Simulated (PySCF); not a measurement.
A structure optimised at PBE0-D3(BJ)/def2-SVP, used in a PySCF frequency run:

```
C
H 1 1.1047
H 1 1.1118 2 106.17
N 1 1.4477 2 108.46 3 123.93
H 4 1.0172 1 110.66 2 -56.67
H 4 1.0188 5 106.12 1 119.56
C 1 1.5264 2 108.23 3 -116.16
H 7 1.1063 1 110.05 2 -175.34
H 7 1.1129 8 104.92 1 -115.11
N 7 1.4267 8 109.27 9 -116.18
H 10 1.0318 7 106.68 8 -163.19
```
Charge 0, spin multiplicity 2.

Task: Write its SMILES and formula.

Result: [NH]CCN, C₂H₇N₂

Task: What are its rotational constants (standard atomic weights)?

Result: 28.548, 4.0351, 3.7504 GHz
